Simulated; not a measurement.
All-electron atom: Po+ in [Hg] 6p3 (the NIST ground configuration).

All-electron calculation, scalar-relativistic Kohn-Sham, PBE, spin-polarised, spherical densities, finite nucleus; open shells are filled with parallel spins first (spin-orbit coupling, left out, can overturn this in heavy ions); Fermi nuclear charge, rms radius 5.5628 fm. Program: a radial shooting solver on a logarithmic mesh with Libxc functionals.

Energy parts (hartree):
| part | energy |
|---|---|
| total | -22185.1618 |
| kinetic | 25234.0563 |
| electron-nucleus | -55479.2218 |
| Hartree | 8462.5209 |
| exchange-correlation | -402.5172 |

Orbitals (lengths in bohr, moments of r in powers of bohr; r(90%) holds 90 % of the orbital's charge):
orbital  occ.  eigenvalue (hartree)      <r>  r(90%)       <r^4>
1s up       1             -3425.736  0.01554  0.0285   3.136e-07
1s down     1             -3425.734  0.01554  0.0285   3.136e-07
2s up       1             -618.5989  0.06539   0.102  0.00004479
2s down     1             -618.5983  0.06539   0.102  0.00004479
2p up       3             -527.9427  0.05968  0.0974  0.00003776
2p down     3             -527.9414  0.05968  0.0974  0.00003776
3s up       1             -150.3744   0.1687   0.248    0.001599
3s down     1             -150.3733   0.1687   0.248    0.001599
3p up       3             -124.5501   0.1711   0.256    0.001805
3p down     3             -124.5488   0.1711   0.256    0.001805
3d up       5             -98.95367   0.1551   0.240    0.001386
3d down     5             -98.95258   0.1551   0.240    0.001386
4s up       1             -35.20857   0.3701   0.530     0.03433
4s down     1             -35.20676   0.3701   0.530     0.03433
4p up       3             -26.74479   0.3954   0.572     0.04633
4p down     3             -26.74285   0.3954   0.572     0.04632
4d up       5             -17.17639   0.4143   0.616     0.06127
4d down     5             -17.17420   0.4143   0.615     0.06126
4f up       7              -6.67327   0.4290   0.677     0.09147
4f down     7              -6.67077   0.4290   0.677     0.09141
5s up       1              -6.62259   0.8095    1.15      0.7685
5s down     1              -6.61727   0.8095    1.15      0.7676
5p up       3              -4.21364   0.9211    1.32       1.343
5p down     3              -4.20832   0.9203    1.32       1.333
5d up       5              -1.53525    1.177    1.76       4.222
5d down     5              -1.52104    1.167    1.74       4.000
6s up       1              -0.94262    2.026    2.92       31.64
6s down     1              -0.87478    2.004    2.90       30.76
6p up       3              -0.50620    2.604    3.81       91.24
6p down     0              -0.42822    2.630    3.89       98.30

The highest occupied level is 6p up at -13.774 eV. The spin density at the nucleus is -20.36 e/bohr^3 (1s -1.20, 2s 0.42, 3s 0.42, 4s 0.18, 5s 1.09, 6s -21.27). Spin moment in Bohr magnetons: 3. Summed over all electrons, <r^2> = 62.16 bohr^2, which gives a Langevin (diamagnetic) susceptibility term of -49.2 x 10^-6 cm^3/mol. The electron density at the nucleus is 3.488e+06 e/bohr^3 (large components only). For comparison, the ionisation energy in NIST's Atomic Spectra Database is 19 eV (semi-empirical). In exact Kohn-Sham theory the highest level is minus the ionisation energy, but local and semilocal functionals leave it too shallow, through self-interaction and a potential that decays too fast; potentials with the right tail come closer. The density falls to 0.001 e/bohr^3 at r = 4.33 bohr.

Time and hardware: the run behind this took 0.27 s of wall time on one thread (processor not recorded).
